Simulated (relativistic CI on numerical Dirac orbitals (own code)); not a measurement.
# Inner-shell lines of Ce³³⁺

These numbers are calculated, not measured: Dirac-Coulomb-Breit CI, KLI orbitals optimised for each configuration, QED by a radiative potential, valence Slater integrals scaled by 0.85 (own radial code, finite nucleus).

Configurations in the expansion (outside the closed core 1s2 2p6 3s2 3p6): 2s2 3d7, 2s 3d7 4p. Levels of other configurations are missing.

The table holds the strongest lines. The upper levels have an inner-shell vacancy. Auger decay, open to those above the ionisation limit, is not computed, and radiative decays to configurations outside the model are missing too. Absolute energies can be off by a few tenths of a per cent, and at this charge the scaling can make term splittings too narrow, so close lines can change order. LS names give the leading component, which can be well under half, for lower levels too. Brackets number the levels in order of energy.

| λ (Å) | Upper | Lower | A (s⁻¹) | gA (s⁻¹) |
| --- | --- | --- | --- | --- |
| 1.84892 | 2s 3d7 4p 4G°_11/2 [21] | 2s2 3d7 4F_9/2 [1] | 2.68e+13 | 3.22e+14 |
| 1.84838 | 2s 3d7 4p 4D°_7/2 [27] | 2s2 3d7 2D_5/2 [3] | 2.50e+13 | 2.00e+14 |
| 1.8477 | 2s 3d7 4p 2H°_11/2 [37] | 2s2 3d7 2G_9/2 [5] | 2.36e+13 | 2.83e+14 |
| 1.84758 | 2s 3d7 4p 2I°_13/2 [43] | 2s2 3d7 2H_11/2 [9] | 2.96e+13 | 4.15e+14 |
| 1.84665 | 2s 3d7 4p 2G°_9/2 [59] | 2s2 3d7 2G_7/2 [10] | 2.10e+13 | 2.10e+14 |
| 1.84603 | 2s 3d7 4p 2I°_11/2 [103] | 2s2 3d7 2H_9/2 [14] | 2.44e+13 | 2.93e+14 |
| 1.84548 | 2s 3d7 4p 2G°_9/2 [61] | 2s2 3d7 2H_11/2 [9] | 1.98e+13 | 1.98e+14 |
| 1.83952 | 2s 3d7 4p 4F°_9/2 [46] | 2s2 3d7 4F_9/2 [1] | 2.89e+13 | 2.89e+14 |
| 1.83938 | 2s 3d7 4p 4D°_7/2 [49] | 2s2 3d7 4F_9/2 [1] | 3.96e+13 | 3.17e+14 |
| 1.83869 | 2s 3d7 4p 4G°_11/2 [111] | 2s2 3d7 2G_9/2 [5] | 1.41e+13 | 1.69e+14 |
| 1.83869 | 2s 3d7 4p 2G°_9/2 [112] | 2s2 3d7 2G_9/2 [5] | 2.19e+13 | 2.19e+14 |
| 1.8384 | 2s 3d7 4p 2F°_7/2 [115] | 2s2 3d7 2G_9/2 [5] | 3.54e+13 | 2.84e+14 |
| 1.83837 | 2s 3d7 4p 2G°_9/2 [129] | 2s2 3d7 2H_11/2 [9] | 3.00e+13 | 3.00e+14 |
| 1.83833 | 2s 3d7 4p 4G°_11/2 [130] | 2s2 3d7 2H_11/2 [9] | 1.53e+13 | 1.83e+14 |
| 1.83832 | 2s 3d7 4p 4G°_9/2 [100] | 2s2 3d7 4F_7/2 [4] | 1.95e+13 | 1.95e+14 |
| 1.83802 | 2s 3d7 4p 4G°_11/2 [188] | 2s2 3d7 2H_9/2 [14] | 1.42e+13 | 1.70e+14 |
| 1.83796 | 2s 3d7 4p 2G°_9/2 [147] | 2s2 3d7 2G_7/2 [10] | 2.82e+13 | 2.82e+14 |
| 1.83793 | 2s 3d7 4p 2F°_7/2 [83] | 2s2 3d7 2D_5/2 [3] | 2.57e+13 | 2.06e+14 |
| 1.83747 | 2s 3d7 4p 2F°_5/2 [166] | 2s2 3d7 2F_5/2 [11] | 3.21e+13 | 1.93e+14 |
| 1.83747 | 2s 3d7 4p 2D°_5/2 [220] | 2s2 3d7 2D_5/2 [18] | 2.84e+13 | 1.71e+14 |
| 1.83743 | 2s 3d7 4p 6G°_11/2 [63] | 2s2 3d7 4F_9/2 [1] | 2.77e+13 | 3.32e+14 |
| 1.83738 | 2s 3d7 4p 2D°_5/2 [156] | 2s2 3d7 2G_7/2 [10] | 3.19e+13 | 1.92e+14 |
| 1.8373 | 2s 3d7 4p 2F°_7/2 [169] | 2s2 3d7 2F_5/2 [11] | 2.73e+13 | 2.19e+14 |
| 1.8373 | 2s 3d7 4p 4D°_7/2 [221] | 2s2 3d7 2D_5/2 [18] | 2.98e+13 | 2.38e+14 |
| 1.83726 | 2s 3d7 4p 2I°_13/2 [143] | 2s2 3d7 2H_11/2 [9] | 3.32e+13 | 4.64e+14 |
| 1.83724 | 2s 3d7 4p 4F°_7/2 [180] | 2s2 3d7 4F_5/2 [12] | 2.89e+13 | 2.32e+14 |
| 1.83702 | 2s 3d7 4p 2G°_7/2 [199] | 2s2 3d7 2H_9/2 [14] | 2.38e+13 | 1.90e+14 |
| 1.83698 | 2s 3d7 4p 2G°_9/2 [208] | 2s2 3d7 2F_7/2 [17] | 1.94e+13 | 1.94e+14 |
| 1.83697 | 2s 3d7 4p 2H°_9/2 [200] | 2s2 3d7 2H_9/2 [14] | 3.16e+13 | 3.16e+14 |
| 1.83681 | 2s 3d7 4p 2F°_7/2 [210] | 2s2 3d7 2F_7/2 [17] | 2.24e+13 | 1.79e+14 |
| 1.83675 | 2s 3d7 4p 2H°_11/2 [202] | 2s2 3d7 2H_9/2 [14] | 3.02e+13 | 3.63e+14 |
| 1.83667 | 2s 3d7 4p 4G°_11/2 [135] | 2s2 3d7 2G_9/2 [5] | 1.49e+13 | 1.78e+14 |
| 1.83658 | 2s 3d7 4p 2G°_9/2 [136] | 2s2 3d7 2G_9/2 [5] | 1.79e+13 | 1.79e+14 |
| 1.83651 | 2s 3d7 4p 2H°_11/2 [155] | 2s2 3d7 2H_11/2 [9] | 2.15e+13 | 2.57e+14 |
| 1.83647 | 2s 3d7 4p 2G°_9/2 [214] | 2s2 3d7 2F_7/2 [17] | 2.13e+13 | 2.13e+14 |

Cost: the run behind this took 0.31 s of wall time on one thread (processor not recorded).
